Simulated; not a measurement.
Q: The mean radii <r> (bohr) of the occupied orbitals of an atom or ion are listed with their occupations. Method: Dirac Kohn-Sham, BLYP, spin-unpolarised, spherical densities, point nucleus; computed with a radial shooting solver on a logarithmic mesh with Libxc functionals.

| orbital | occ. | <r> |
|---|---|---|
| 1s1/2 | 2 | 0.01299 |
| 2s1/2 | 2 | 0.05371 |
| 2p1/2 | 2 | 0.04332 |
| 2p3/2 | 4 | 0.05398 |
| 3s1/2 | 2 | 0.1401 |
| 3p1/2 | 2 | 0.1314 |
| 3p3/2 | 4 | 0.1505 |
| 3d3/2 | 4 | 0.1295 |
| 3d5/2 | 6 | 0.1351 |
| 4s1/2 | 2 | 0.3036 |
| 4p1/2 | 2 | 0.3015 |
| 4p3/2 | 4 | 0.3388 |
| 4d3/2 | 4 | 0.3342 |
| 4d5/2 | 6 | 0.3452 |
| 4f5/2 | 6 | 0.3314 |
| 4f7/2 | 8 | 0.3367 |
| 5s1/2 | 2 | 0.6264 |
| 5p1/2 | 2 | 0.6494 |
| 5p3/2 | 4 | 0.7293 |
| 5d3/2 | 4 | 0.8095 |
| 5d5/2 | 6 | 0.8376 |
| 6s1/2 | 2 | 1.391 |
| 6p1/2 | 2 | 1.563 |
| 6p3/2 | 4 | 1.834 |
| 5f5/2 | 6 | 1.351 |
| 5f7/2 | 1 | 1.417 |
| 6d3/2 | 1 | 3.114 |

Name the element and its charge. Open shells, if any, fill j = l - 1/2 first.

A: Z = 95, americium, charge +1: Am+ in [Rn] 5f7 6d1. The 1s radius gives Z: for a bare nucleus <r> = (2 gamma + 1)/(2Z) with gamma = sqrt(1 - (Z/c)^2), 0.01285 bohr for Z = 95, and screening makes it slightly larger (0.01299 here). The occupations add up to 94, and the charge is Z minus that.

Time and hardware: the calculation behind this took 0.27 s on one thread (processor not recorded).
